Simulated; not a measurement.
`C[S][In]([Cl])[Cl]` and `C[O][In]([Cl])[Cl]` differ in one element.

PBE0-D4/def2-TZVP geometries, multiplicity 1. Each molecule was computed in one conformer, which needn't be the lowest.

Elements past krypton have def2 core potentials.

```json
{"property": "HOMO–LUMO gap (PBE0/def2-TZVPP) / eV", "`C[S][In]([Cl])[Cl]`": "5.36"}
{"property": "LUMO energy (PBE0/def2-TZVPP) / eV", "`C[S][In]([Cl])[Cl]`": "-2.28"}
{"property": "HOMO energy (ωB97M-V/def2-TZVPP) / eV", "`C[S][In]([Cl])[Cl]`": "-9.81"}
{"property": "HOMO energy (B3LYP/def2-TZVPP) / eV", "`C[S][In]([Cl])[Cl]`": "-7.41"}
{"property": "LUMO energy (ωB97M-V/def2-TZVPP) / eV", "`C[S][In]([Cl])[Cl]`": "-0.37"}
{"property": "HOMO energy (PBE0/def2-TZVPP) / eV", "`C[S][In]([Cl])[Cl]`": "-7.64"}
```

Question: Give the same properties after the change, and the shifts. (Best estimate.)

Answer: the program gave:
```json
{"property": "HOMO–LUMO gap (PBE0/def2-TZVPP) / eV", "`C[O][In]([Cl])[Cl]`": "5.71", "shift": "0.35"}
{"property": "LUMO energy (PBE0/def2-TZVPP) / eV", "`C[O][In]([Cl])[Cl]`": "-2.52", "shift": "-0.24"}
{"property": "HOMO energy (ωB97M-V/def2-TZVPP) / eV", "`C[O][In]([Cl])[Cl]`": "-10.61", "shift": "-0.80"}
{"property": "HOMO energy (B3LYP/def2-TZVPP) / eV", "`C[O][In]([Cl])[Cl]`": "-7.99", "shift": "-0.58"}
{"property": "LUMO energy (ωB97M-V/def2-TZVPP) / eV", "`C[O][In]([Cl])[Cl]`": "-0.55", "shift": "-0.18"}
{"property": "HOMO energy (PBE0/def2-TZVPP) / eV", "`C[O][In]([Cl])[Cl]`": "-8.22", "shift": "-0.58"}
```

With PBE0 the HOMO falls by 0.58 eV and the LUMO falls by 0.24 eV, so the gap widens by about 0.34 eV. PBE moves the HOMO by -0.28 eV and ωB97M-V by -0.80 eV.

B3LYP here is the variant with VWN-RPA as its local correlation; programs differ in this.

Wall times of runs on species here (8 atoms): PBE0-D4/def2-TZVPP single point (2 runs), 3.7 to 4.4 s each; B97M-V/def2-TZVPP single point (2 runs), 11 to 12 s each; wB97M-V/def2-TZVPP single point (2 runs), 13 to 15 s each; PBE0-D4/def2-TZVP relaxation (2 runs), 30 to 99 s each; PBE0-D4/def2-TZVP vibrational analysis (2 runs), 2.4 to 2.8 min each. They ran on 4 threads of Arm Neoverse V1 or Arm Neoverse V2. The hosts were shared, and the program was a development build.
